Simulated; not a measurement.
`CC#C[SiH3]` + `C/C=C\F` → `C/C([SiH3])=C\F` + `C#CC`  (formal exchange of groups at the Si–C bond)

Computed with an electronic-structure code on PBE0-D4/def2-TZVP structures; ΔE is electronic, products minus reactants. CCSD(T)/CBS adds triple-zeta CCSD(T) − MP2 to the extrapolated MP2 energy (def2 sets, frozen cores). This one scheme is used for every species. Double bonds are as drawn, so ΔE can hold a change between cis and trans. DFT in def2-TZVPP.

Question: Is it downhill or uphill in electronic energy at CCSD(T)/CBS, and by how much? (Estimate.)

Answer: the program gave: Uphill: ΔE = +34.8 kJ/mol.

Question: What do these levels give: PBE-D4, ωB97X-V, PBE, CCSD(T)/def2-TZVPP, SCS-MP2/def2-QZVPP, HF/CBS(def2)? (An estimate is asked.)

Answer: Computed: PBE-D4 34.6, ωB97X-V 34.5, PBE 37.9, CCSD(T)/def2-TZVPP 35.5, SCS-MP2/def2-QZVPP 37.5, HF/CBS(def2) 45.7 kJ/mol.

Largest T1 diagnostic among the species: 0.012.

The D4 term adds −5.4 kJ/mol with B3LYP and −2.9 kJ/mol with PBE0; it sums over pairs of atoms, weighted by their polarisabilities, and B3LYP, whose exchange is more repulsive, gets the larger term. In def2-TZVPP, CCSD(T) changes the Hartree–Fock value by −10.3 kJ/mol (the triples alone add −1.3 kJ/mol) and MP2 changes it by −10.2 kJ/mol.

B3LYP here is the variant with VWN-RPA as its local correlation; programs differ in this.

Wall times of runs on species here (7 to 12 atoms): PBE-D4/def2-TZVPP single point (4 runs), 0.7 to 3.1 s each; wB97X-V/def2-TZVPP single point (4 runs), 2.1 to 9.5 s each; MP2/def2-QZVPP single point (3 runs), 19 to 25 s each; PBE0-D4/def2-TZVP vibrational analysis (2 runs), 21 s to 2.7 min each. They ran on 2 to 4 threads of Arm Neoverse V1 (where recorded). Some hosts were shared, and the program was a development build.
